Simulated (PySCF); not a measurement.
One of the candidates below gave these computed data.

All candidates are C6H6O3.

| technique | computed result |
| --- | --- |
| 1H NMR | chemical shifts (computed TMS as zero) by class: 8.27 (1 H), 7.45 (1 H), 7.03 (1 H), 4.07 (3 H) ppm [GIAO PBE0/pcSseg-1] |
| NMR, other nuclei | isotropic shieldings of nuclei other than C and H, by class: -79 (1 O), 29 (1 O), 151 (1 O) ppm [GIAO PBE0/pcSseg-1] |
| Rotational structure | rotational constants A, B, C: 4.716, 1.036, 0.854 GHz [GFN2-xTB] |
| Dipole | 2.08 D [PBE0/pcSseg-1] |
| 13C NMR | chemical shifts (computed TMS as zero) by class: 169.8 (1 C), 154.7 (1 C), 147.3 (1 C), 126.9 (1 C), 118.6 (1 C), 53.7 (1 C) ppm [GIAO PBE0/pcSseg-1] |

The electronic properties come from PySCF, for the isolated species, density fitting. Levels stand in brackets. The structure is a single GFN2-xTB conformer in the gas phase; no vibrational or solvent corrections. Each NMR value is the plain mean over a class of atoms that symmetry, rotation or inversion makes alike.

Question: Which candidate is it?
A. `CC(=O)c1ccc(O)o1`
B. `COC(=O)c1ccco1`
C. `CC(=O)C1=COC(=O)C1`
D. `COC(=O)c1ccoc1`

Answer: D. It is `COC(=O)c1ccoc1`. Numbering: `[CH3:1][O:2][C:3](=[O:4])[c:5]1[cH:6][cH:7][o:8][cH:9]1`. Its formula, C6H6O3, gives 4 degrees of unsaturation: 1 ring and 3 π bonds in the structure found (Kekulé form). 6 carbons fall into 6 classes; from least to most shielded: ester carbonyl carbon [C3] (169.8 ppm), aromatic CH next to a ring oxygen [C9] (154.7 ppm), aromatic CH next to a ring oxygen [C7] (147.3 ppm), substituted aromatic carbon [C5] (126.9 ppm), aromatic CH carbon [C6] (118.6 ppm), methoxy carbon [C1] (53.7 ppm). Hydrogen classes from least to most shielded: 1 H on an aromatic CH next to a ring oxygen, C9 (8.27 ppm), 1 H on an aromatic CH next to a ring oxygen, C7 (7.45 ppm), 1 H on an aromatic CH carbon, C6 (7.03 ppm), 3 H on a methoxy carbon, C1 (4.07 ppm). The other shieldings belong to: -79 ppm, ester carbonyl oxygen [O4]; 29 ppm, furan-type oxygen [O8]; 151 ppm, ester single-bonded oxygen [O2]. The optimised geometry has point group Cs and is an asymmetric top.

The others, at the same levels:
- `COC(=O)c1ccco1` fails: its computed 13C shifts are 165.4 (1 C), 151.8 (1 C), 150.6 (1 C), 127.7 (1 C), 118.7 (1 C), 53.4 (1 C) ppm and 1H shifts are 7.68 (1 H), 7.57 (1 H), 6.80 (1 H), 4.05 (3 H) ppm.
- `CC(=O)C1=COC(=O)C1` fails: its computed 13C shifts are 193.8 (1 C), 178.6 (1 C), 160.0 (1 C), 125.4 (1 C), 36.2 (1 C), 31.8 (1 C) ppm, 1H shifts are 7.82 (1 H), 3.26 (2 H), 2.19 (3 H) ppm and rotational constant A is 4.177 GHz (against 4.716 GHz).
- `CC(=O)c1ccc(O)o1` fails: its computed 13C shifts are 185.5 (1 C), 166.3 (1 C), 149.7 (1 C), 128.7 (1 C), 91.6 (1 C), 28.6 (1 C) ppm, 1H shifts are 7.62 (1 H), 5.73 (1 H), 5.12 (1 H), 2.30 (3 H) ppm and rotational constant A is 3.850 GHz (against 4.716 GHz).

Each candidate is one conformer, not necessarily the lowest. Dipoles, sizes and rotational constants follow the conformer. The torsions of the flexible species, by atom-mapped SMILES:
- `[CH3:1][O:2][C:3](=[O:4])[c:5]1[cH:6][cH:7][o:8][cH:9]1`: C1–O2–C3–O4 0°, O2–C3–C5–C6 0°
- `[CH3:1][O:2][C:3](=[O:4])[c:5]1[cH:6][cH:7][cH:8][o:9]1`: C1–O2–C3–O4 0°, O2–C3–C5–C6 180°
- `[CH3:1][C:2](=[O:3])[C:4]1=[CH:5][O:6][C:7](=[O:8])[CH2:9]1`: C1–C2–C4–C5 180°
- `[CH3:1][C:2](=[O:3])[c:4]1[cH:5][cH:6][c:7]([OH:8])[o:9]1`: C1–C2–C4–C5 180°, H–O8–C7–C6 180°

Timing: 5 timed runs behind this (inputs of 15 atoms) took 25 to 72 s of wall time each (median 34 s), on one thread of Arm Neoverse V1 (where recorded). Some hosts were shared with other jobs.
